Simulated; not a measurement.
Db3+, 102 electrons, occupied as [Rn] 5f14 6d2. Calculated with a radial shooting solver on a logarithmic mesh with Libxc functionals: Dirac Kohn-Sham, LDA (Slater exchange, Perdew-Wang correlation), spin-unpolarised, spherical densities, finite nucleus; open shells fill j = l - 1/2 first; Fermi nuclear charge, rms radius 5.96 fm (estimated from 0.836 A^(1/3) + 0.57 fm).

X-ray form factor f0, the Fourier transform of the density (f0(0) = 102):

| sin(theta)/lambda (1/angstrom) | f0 (electrons) |
|---|---|
| 0.05 | 101.095 |
| 0.1 | 98.542 |
| 0.15 | 94.757 |
| 0.2 | 90.232 |
| 0.25 | 85.402 |
| 0.3 | 80.581 |
| 0.4 | 71.652 |
| 0.5 | 64.076 |
| 0.6 | 57.814 |
| 0.8 | 48.290 |
| 1 | 41.450 |
| 1.25 | 35.113 |
| 1.5 | 30.116 |
| 2 | 22.304 |

The run behind this took 0.28 s of wall time on one thread (processor not recorded).
